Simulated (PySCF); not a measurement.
Several structures and their simulated spectra, in scrambled order.

A. SMILES C=N[Si](Cl)(C#CC)N=C
B. SMILES O=C[SiH2]C1CCC1
C. `ClC[SiH2]c1cnccn1`

Spectrum 1. 13C{1H} NMR (computed): δ 245.3 (CH), 23.4 (CH2), 20.3 (CH2), 14.2 (CH).

Spectrum 2. 13C{1H} NMR (computed): δ 174.4 (CH2), 113.0 (C), 81.9 (C), 5.6 (CH3).

Spectrum 3. 13C{1H} NMR (computed): δ 162.6 (C), 157.4 (CH), 151.2 (CH), 150.7 (CH), 29.3 (CH2).

All values are calculated (PySCF 2.14): geometry from GFN2-xTB, shieldings: GIAO PBE0/pcSseg-1. Rapidly exchanging positions averaged, gas phase, no relativistic terms, one conformer.

Shifts are taken against calculated references (same method and geometry level): 13C (σref 186.93) against TMS. Shifts are as computed. Against solution values, carbons near 30 ppm lie about +3 ppm off and those near 130 ppm about +5 ppm; carbons on Cl a further +6 ppm. Of 1309 compounds with measured shifts, 239 miss one by over three times the rms of a fit or turn the order of signals round; such compounds aren't used in these exercises. Carbons bonded to Cl come out too deshielded.

Match each spectrum to its structure.

## Answers

1–B, 2–A, 3–C.

- Spectrum 1 (B): 4 13C signals; δC 23.4 is an sp3 CH2 in a ring; δC 20.3 is an sp3 CH2 in a ring.
- Spectrum 2 (A): 4 13C signals; δC 81.9 is an alkyne carbon; δC 5.6 is a propargylic methyl carbon.
- Spectrum 3 (C): 5 13C signals; δC 157.4 is an aromatic CH next to a ring nitrogen; δC 151.2 is an aromatic CH next to a ring nitrogen.

Cost: 3 timed runs behind this (PBE0/pcSseg-1 NMR shielding; inputs of 16 to 17 atoms) needed 19 to 67 s of wall time each, on one thread of Arm Neoverse N1 (where recorded). Some hosts were shared, so the times are rough.
